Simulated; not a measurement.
The numbers below are computed, except where a source is named.
All-electron atom: Ta in [Xe] 4f14 5d3 6s2. Code: a radial shooting solver on a logarithmic mesh with Libxc functionals. Model: Dirac Kohn-Sham, BLYP, spin-unpolarised, spherical densities, finite nucleus; open shells fill j = l - 1/2 first; Fermi nuclear charge, rms radius 5.3507 fm.

Unscreened Slater integrals over Kohn-Sham orbitals (hartree). Large and small components are both included. Empty in this configuration: 5d5/2.

F0(5d3/2,5d3/2): 0.41364
F2(5d3/2,5d3/2): 0.20290
F0(5d3/2,6s1/2): 0.31328
G2(5d3/2,6s1/2): 0.097126
F0(5d3/2,4f7/2): 0.55560
F2(5d3/2,4f7/2): 0.11764
G3(5d3/2,4f7/2): 0.040143
G5(5d3/2,4f7/2): 0.030669
F0(5d3/2,4f5/2): 0.55640
F2(5d3/2,4f5/2): 0.11563
G1(5d3/2,4f5/2): 0.046675
G3(5d3/2,4f5/2): 0.038699
F0(5d3/2,5d5/2): 0.40311
F2(5d3/2,5d5/2): 0.19686
G2(5d3/2,5d5/2): 0.19665
G4(5d3/2,5d5/2): 0.12603
F0(6s1/2,6s1/2): 0.27173
F0(6s1/2,4f7/2): 0.35911
G3(6s1/2,4f7/2): 0.0097734
F0(6s1/2,4f5/2): 0.35939
G3(6s1/2,4f5/2): 0.0095477
F0(6s1/2,5d5/2): 0.30894
G2(6s1/2,5d5/2): 0.10252
F0(4f7/2,4f7/2): 1.4378
F2(4f7/2,4f7/2): 0.68687
F4(4f7/2,4f7/2): 0.43169
F6(4f7/2,4f7/2): 0.31079
F0(4f7/2,4f5/2): 1.4495
F2(4f7/2,4f5/2): 0.69283
F4(4f7/2,4f5/2): 0.43552
G2(4f7/2,4f5/2): 0.69033
G4(4f7/2,4f5/2): 0.43402
G6(4f7/2,4f5/2): 0.31251
F0(4f7/2,5d5/2): 0.53205
F2(4f7/2,5d5/2): 0.10751
F4(4f7/2,5d5/2): 0.048848
G1(4f7/2,5d5/2): 0.043056
G3(4f7/2,5d5/2): 0.035639
G5(4f7/2,5d5/2): 0.027299
F0(4f5/2,4f5/2): 1.4614
F2(4f5/2,4f5/2): 0.69904
F4(4f5/2,4f5/2): 0.43953
F0(4f5/2,5d5/2): 0.53277
F2(4f5/2,5d5/2): 0.10563
F4(4f5/2,5d5/2): 0.047614
G1(4f5/2,5d5/2): 0.040924
G3(4f5/2,5d5/2): 0.034269
G5(4f5/2,5d5/2): 0.026336
F0(5d5/2,5d5/2): 0.39326
F2(5d5/2,5d5/2): 0.19161
F4(5d5/2,5d5/2): 0.12259

Timing: the calculation behind this needed 0.27 s of wall time on one thread (processor not recorded).
